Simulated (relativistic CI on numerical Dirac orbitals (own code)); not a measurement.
## Inner-shell lines of In XVI

These numbers are calculated, not measured: Dirac-Coulomb-Breit CI, orbitals from a KLI potential per configuration, model QED (radiative potential, 1s self-energy scaled to tabulated hydrogen-like ionisation energies), unscaled Slater integrals (own radial code, finite nucleus).

CI space (outside the closed core [Ar]): 3d10 4s2 4p4, 3d9 4s2 4p5, 3d9 4s2 4p4 4f, 3d9 4s2 4p4 5p, 3d10 4s 4p5, 3d9 4s 4p5 4f, 3d9 4s 4p5 5p. Levels of other configurations are missing.

The table holds the strongest lines. The upper levels have an inner-shell vacancy. Auger decay, open to those above the ionisation limit, is not computed, and radiative decays to configurations outside the model are missing too. Absolute energies can be off by a few tenths of a per cent, and with unscaled integrals term splittings come out 10 to 25 % too wide, so close lines can change order. LS names give the leading component, which can be well under half, for lower levels too. Brackets number the levels in order of energy.

| λ (Å) | Upper | Lower | A (s⁻¹) | gA (s⁻¹) |
| --- | --- | --- | --- | --- |
| 29.9644 | 3d9 4s2 4p5 1F°_3 [19] | 3d10 4s2 4p4 1D_2 [4] | 6.11e+11 | 4.28e+12 |
| 21.9576 | 3d9 4s2 4p4 4f 3G°_3 [65] | 3d10 4s2 4p4 3P_2 [1] | 7.03e+11 | 4.92e+12 |
| 21.8215 | 3d9 4s2 4p4 4f 3D°_1 [289] | 3d10 4s2 4p4 1S_0 [5] | 2.39e+12 | 7.17e+12 |
| 21.7761 | 3d9 4s2 4p4 4f 3F°_2 [235] | 3d10 4s2 4p4 1D_2 [4] | 1.07e+12 | 5.36e+12 |
| 21.6348 | 3d9 4s2 4p4 4f 3P°_2 [157] | 3d10 4s2 4p4 3P_2 [1] | 8.32e+11 | 4.16e+12 |
| 21.6252 | 3d9 4s2 4p4 4f 3D°_1 [260] | 3d10 4s2 4p4 1D_2 [4] | 1.49e+12 | 4.48e+12 |
| 21.5728 | 3d9 4s2 4p4 4f 3P°_0 [256] | 3d10 4s2 4p4 3P_1 [3] | 4.94e+12 | 4.94e+12 |
| 21.5409 | 3d9 4s2 4p4 4f 3F°_2 [273] | 3d10 4s2 4p4 1D_2 [4] | 9.04e+11 | 4.52e+12 |
| 21.5291 | 3d9 4s2 4p4 4f 3D°_3 [189] | 3d10 4s2 4p4 3P_2 [1] | 6.07e+11 | 4.25e+12 |
| 21.5177 | 3d9 4s2 4p4 4f 3F°_2 [192] | 3d10 4s2 4p4 3P_2 [1] | 1.15e+12 | 5.76e+12 |
| 21.503 | 3d9 4s2 4p4 4f 3G°_3 [280] | 3d10 4s2 4p4 1D_2 [4] | 1.09e+12 | 7.66e+12 |
| 21.4945 | 3d9 4s2 4p4 4f 3D°_1 [243] | 3d10 4s2 4p4 3P_0 [2] | 2.12e+12 | 6.35e+12 |
| 21.4627 | 3d9 4s2 4p4 4f 3D°_1 [248] | 3d10 4s2 4p4 3P_0 [2] | 7.18e+12 | 2.16e+13 |
| 21.453 | 3d9 4s2 4p4 4f 3G°_3 [212] | 3d10 4s2 4p4 3P_2 [1] | 1.60e+12 | 1.12e+13 |
| 21.452 | 3d9 4s2 4p4 4f 1F°_3 [286] | 3d10 4s2 4p4 1D_2 [4] | 5.13e+12 | 3.59e+13 |
| 21.4509 | 3d9 4s2 4p4 4f 3D°_2 [213] | 3d10 4s2 4p4 3P_2 [1] | 3.64e+12 | 1.82e+13 |
| 21.4459 | 3d9 4s2 4p4 4f 3D°_1 [251] | 3d10 4s2 4p4 3P_0 [2] | 3.85e+12 | 1.16e+13 |
| 21.4454 | 3d9 4s2 4p4 4f 3D°_3 [214] | 3d10 4s2 4p4 3P_2 [1] | 1.08e+13 | 7.54e+13 |
| 21.4336 | 3d9 4s2 4p4 4f 3F°_2 [273] | 3d10 4s2 4p4 3P_1 [3] | 2.12e+12 | 1.06e+13 |
| 21.4335 | 3d9 4s2 4p4 4f 3D°_3 [217] | 3d10 4s2 4p4 3P_2 [1] | 2.39e+12 | 1.67e+13 |
| 21.4323 | 3d9 4s2 4p4 4f 1F°_3 [288] | 3d10 4s2 4p4 1D_2 [4] | 1.12e+13 | 7.82e+13 |
| 21.4161 | 3d9 4s2 4p4 4f 3P°_1 [222] | 3d10 4s2 4p4 3P_2 [1] | 1.35e+13 | 4.06e+13 |
| 21.4108 | 3d9 4s2 4p4 4f 3D°_2 [224] | 3d10 4s2 4p4 3P_2 [1] | 3.31e+12 | 1.66e+13 |
| 21.4044 | 3d9 4s2 4p4 4f 3D°_2 [276] | 3d10 4s2 4p4 3P_1 [3] | 1.48e+13 | 7.39e+13 |
| 21.403 | 3d9 4s2 4p4 4f 3P°_0 [277] | 3d10 4s2 4p4 3P_1 [3] | 1.54e+13 | 1.54e+13 |
| 21.4009 | 3d9 4s2 4p4 4f 3P°_1 [225] | 3d10 4s2 4p4 3P_2 [1] | 4.57e+12 | 1.37e+13 |
| 21.3993 | 3d9 4s2 4p4 4f 3D°_1 [278] | 3d10 4s2 4p4 3P_1 [3] | 1.07e+13 | 3.22e+13 |
| 21.3987 | 3d9 4s2 4p4 4f 3P°_2 [226] | 3d10 4s2 4p4 3P_2 [1] | 8.82e+12 | 4.41e+13 |
| 21.3892 | 3d9 4s2 4p4 4f 1P°_1 [323] | 3d10 4s2 4p4 1S_0 [5] | 1.88e+13 | 5.65e+13 |
| 21.3871 | 3d9 4s2 4p4 4f 1D°_2 [290] | 3d10 4s2 4p4 1D_2 [4] | 1.40e+13 | 7.00e+13 |
| 21.3822 | 3d9 4s2 4p4 4f 3D°_1 [284] | 3d10 4s2 4p4 3P_1 [3] | 5.05e+12 | 1.52e+13 |
| 21.3794 | 3d9 4s2 4p4 4f 1P°_1 [291] | 3d10 4s2 4p4 1D_2 [4] | 1.88e+13 | 5.64e+13 |
| 21.3772 | 3d9 4s2 4p4 4f 3D°_1 [260] | 3d10 4s2 4p4 3P_0 [2] | 5.46e+12 | 1.64e+13 |
| 21.3746 | 3d9 4s2 4p4 4f 3F°_3 [233] | 3d10 4s2 4p4 3P_2 [1] | 6.85e+11 | 4.80e+12 |
| 21.3342 | 3d9 4s2 4p4 4f 1D°_2 [292] | 3d10 4s2 4p4 1D_2 [4] | 4.71e+12 | 2.35e+13 |

The calculation behind this took 1.2 s (wall time) on one thread (processor not recorded).
